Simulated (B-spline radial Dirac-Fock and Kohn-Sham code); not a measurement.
Run log: Pa

ΔSCF core binding energies without Breit or QED terms, calculated with a radial B-spline solver. Keys: rel is the Hamiltonian (dirac, or spin-free x2c and nr, where L3 and M5 stand for the whole 2p and 3d shells), method is hf or an exchange,correlation pair (spin-unpolarised, also for the hole states), nuc the nuclear model, radius_factor scales its radius, rmax is the box in bohr, h the logarithmic mesh step, order the B-spline order, points the quadrature points per cell, c_factor scales the speed of light, and damp, ndamp, maxit and tol steer the iteration. The run stops when the commutator error falls below 10·tol·max(1, Z/10), or the numerical noise floor, and the energy has settled to about 1e-8 Ha; the virial ratio is −V/T.

Input (task.json):

```json
{"items": [{"Z": 91, "q": 0, "cfg": [[1, 0, 2], [2, 0, 2], [2, 1, 6], [3, 0, 2], [3, 1, 6], [3, 2, 10], [4, 0, 2], [4, 1, 6], [4, 2, 10], [4, 3, 14], [5, 0, 2], [5, 1, 6], [5, 2, 10], [5, 3, 2], [6, 0, 2], [6, 1, 6], [6, 2, 1], [7, 0, 2]], "A": 231, "rrms": 5.6995, "do": "settings", "holes": ["K", "L3", "M5"],
  "settings": [{"rel": "dirac", "method": "hf", "nuc": "fermi", "radius_factor": 2.0, "rmax": 45.0, "h": 0.3, "order": 8, "points": 10, "c_factor": 5.0, "maxit": 60, "damp": 0.2, "ndamp": 3, "tol": 1e-08}]}]}
```

Command: `python xray2_run.py task.json out`

Ground-state iterations:

```
iter   energy (Ha)        error
   1   -25066.00567858  4.18e+00
   2   -25070.07872745  4.31e-01
   3   -25073.18035926  2.06e-01
   4   -25073.73776462  9.29e-02
   5   -25073.79354852  7.70e-02
   6   -25073.87967909  2.34e-03
   7   -25073.87994811  6.55e-04
   8   -25073.87997518  1.77e-04
   9   -25073.87997745  4.52e-05
  10   -25073.87997764  8.11e-06
  11   -25073.87997765  1.36e-06
  12   -25073.87997765  1.50e-07
```

The ground state converged in 12 iterations, with total energy -25073.87998 Ha, virial ratio 1.99467 and highest orbital energy -4.51 eV. ΔSCF binding energies: K (1s) 99178.6 eV, L3 (2p3/2) 16637.0 eV, M5 (3d5/2) 3549.7 eV.
